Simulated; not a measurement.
Consider the formal hydrolysis of a C–S bond: `BSC(O)O` + H₂O → `OC(O)O` + `BS`.

Program: an electronic-structure code. Geometries: PBE0-D4/def2-TZVP. ΔE: electronic, gas phase. CCSD(T)/CBS is the MP2 limit (def2-TZVPP, def2-QZVPP) plus CCSD(T) − MP2 in def2-TZVPP, frozen cores. This one scheme is used for every species. DFT in def2-TZVPP. One conformer a species, not always the lowest.

`BSC(O)O`:

Cartesian coordinates in Å:
```
B -1.029 1.718 0.226
S -0.232 0.707 -0.963
C 0.282 -0.795 0.030
O 1.664 -0.919 -0.005
O -0.267 -1.944 -0.458
H -1.124 1.358 1.361
H -1.455 2.765 -0.151
H -0.116 -0.634 1.036
H 2.063 -0.064 0.181
H 0.214 -2.192 -1.257
```

H₂O:

Cartesian coordinates in Å:
```
O 0.070 -0.375 -0.079
H 0.242 0.091 0.742
H -0.311 0.284 -0.664
```

`OC(O)O`:

```xyz
8

O     0.494    1.282    0.240
C     0.156    0.053   -0.274
O    -1.153    0.084   -0.721
O     0.222   -0.976    0.675
H    -0.213    1.536    0.848
H     0.866   -0.130   -1.092
H    -1.500   -0.812   -0.663
H     1.129   -1.037    0.987
```

`BS`:

Z-matrix (Å, degrees):
```
B
S 1 1.765
H 1 1.192 2 115.8
H 1 1.190 2 121.4 3 -180.0
H 2 1.344 1 99.2 3 180.0
```

```csv
level,ΔE (eV)
ωB97X-V,-0.24
B2PLYP,-0.20
CCSD(T)/def2-TZVPP,-0.20
CCSD/CBS(def2),-0.17
```

**Question.** What does CCSD(T)/CBS give? (An estimate is asked.)

**Answer.** The calculation gave: -0.11 eV. The listed levels differ from it by -0.13, -0.09, -0.09, -0.06 eV.

Largest T1 diagnostic among the species: 0.015.

In def2-TZVPP, CCSD(T) changes the Hartree–Fock value by +0.26 eV (the triples alone add +0.05 eV) and MP2 changes it by +0.33 eV. The D4 term adds +0.08 eV with B3LYP and +0.04 eV with PBE0; it sums over pairs of atoms, weighted by their polarisabilities, and B3LYP, whose exchange is more repulsive, gets the larger term. From PBE to PBE0 (25 % exact exchange), in def2-TZVPP and without D4, ΔE moves by −0.07 eV.

B3LYP here is the variant with VWN-RPA as its local correlation; programs differ in this.

CCSD(T)/CBS has its own doubt, a few kJ/mol and more with outer-core shells, so smaller differences from it don't rank the levels.

Wall-clock times of runs on species here (3 to 10 atoms): PBE0-D4/def2-TZVPP single point (4 runs), 0.2 to 2.6 s each on 2 to 4 threads; wB97X-V/def2-TZVPP single point (4 runs), 0.5 to 7 s each on 2 to 4 threads; CCSD(T)/def2-QZVPP single point (2 runs), 1.4 to 12 s each on 2 threads; PBE0-D4/def2-TZVP relaxation (4 runs), 0.8 to 33 s each on 2 to 4 threads; MP2/def2-QZVPP single point (2 runs), 11 to 18 s each on 2 to 4 threads; CCSD(T)/def2-TZVPP single point (4 runs), 0.3 s to 2 min each on 2 to 4 threads. They ran on various AMD EPYC and Arm Neoverse processors (where recorded). Some hosts were shared, and the program was a development build.
